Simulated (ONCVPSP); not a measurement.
# Pseudopotential generation for Zn: ONCV, LDA (Perdew-Wang 92), scalar-relativistic.

Zn (Z = 30), optimised norm-conserving Vanderbilt (ONCV), made with ONCVPSP 4.0.1 (LDA (Perdew-Wang 92), scalar-relativistic). Core [Ne] 3s2, reference 3p6 3d9 (charge +3). Waves: s scattering state at 0.18 Ha: rc 1.10 bohr, ncon 4, nbas 7, qcut 6.4 1/bohr, 3 projectors, debl 1.9 Ha; 3p: rc 0.95 bohr, ncon 3, nbas 7, qcut 13.2 1/bohr, 2 projectors, debl 2.5 Ha; 3d: rc 1.20 bohr, ncon 5, nbas 10, qcut 14.5 1/bohr, 3 projectors, debl 1.5 Ha. Local part: polynomial inside 0.70 bohr (lpopt 2, dvloc0 -1 Ha). Core correction: none.

All-electron outer shells of the reference configuration (LDA (PZ), scalar-relativistic, ld1.x):

| shell | level (eV) | outermost node (bohr) | outermost maximum (bohr) |
| --- | --- | --- | --- |
| 3p | -124.98 | 0.25 | 0.59 |
| 3d | -51.06 | – | 0.56 |

Is a potential produced?

No. ONCVPSP 4.0.1 stopped with "optimize: ERROR ps0norm > uunorm, code will stop": the continuity conditions at rc already need more norm inside rc than the all-electron wave has, so norm conservation cannot be met. It happened in the s channel.

Timing: the ONCVPSP run behind this lasted 0.53 s of wall time on one thread (processor not recorded).
